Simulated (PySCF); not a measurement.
NICS in one family of compounds.

Definitions: NICS(0) = −σiso at the ring centroid; NICS(1) = −σiso and NICS(1)zz = −σzz at ±1 Å along the ring normal z. Level: GIAO PBE0/pcSseg-1 (PySCF, non-relativistic, gas phase) on the GFN2-xTB geometries, one conformer each. Atom numbers follow the mapped SMILES.

Question: Order these rings by mean NICS(1)zz, lowest (most negative) first (ppm).
A. ring C2–C3–N4–N6–N7 in `[CH3:1][c:2]1[cH:3][n:4]([SiH3:5])[n:6][n:7]1`
B. ring N3–N4–N5–C6–C8 in `[CH2:1]=[CH:2][n:3]1[n:4][n:5][c:6]([CH3:7])[c:8]1[O:9][CH3:10]`
C. ring N3–N4–N5–C6–C8 in `[CH2:1]=[CH:2][n:3]1[n:4][n:5][c:6]([CH3:7])[c:8]1[SiH3:9]`
D. ring C2–C3–N4–N8–N9 in `[CH3:1][c:2]1[cH:3][n:4]([CH:5]([CH3:6])[CH3:7])[n:8][n:9]1`
E. ring N3–N4–N5–C6–C8 in `[CH2:1]=[CH:2][n:3]1[n:4][n:5][c:6]([CH3:7])[c:8]1[CH3:9]`

Answer: A (-33.4), D (-31.8), C (-29.6), E (-27.9), B (-24.5).

```csv
SMILES,ring,NICS(0),NICS(1),NICS(1)zz,HOMA,rms pucker (Å),ring atoms with four or more neighbours
Cc1cn([SiH3])nn1,5-membered ring with 3 N; formal bonds all aromatic,-12.5,-13.3,-33.4,0.90,0.00,0
Cc1cn(C(C)C)nn1,5-membered ring with 3 N; formal bonds all aromatic,-12.5,-12.9,-31.8,0.96,0.00,0
C=Cn1nnc(C)c1[SiH3],5-membered ring with 3 N; formal bonds all aromatic,-10.6,-12.3,-29.6,0.93,0.00,0
C=Cn1nnc(C)c1C,5-membered ring with 3 N; formal bonds all aromatic,-10.3,-11.9,-27.9,0.91,0.00,0
C=Cn1nnc(C)c1OC,5-membered ring with 3 N; formal bonds all aromatic,-10.3,-10.8,-24.5,0.91,0.00,0
```

NICS(0) ties some rings at the printed digit and otherwise keeps the order. The isotropic NICS(1) gives the same order. HOMA uses Krygowski's 1993 parameters. NICS(1) and NICS(1)zz are means over the two faces.

Time and hardware: 5 timed runs behind this (PBE0/pcSseg-1 NMR shielding; inputs of 14 to 20 atoms) took 36 s to 1.7 min of wall time each (median 58 s), on one thread (processor not recorded).
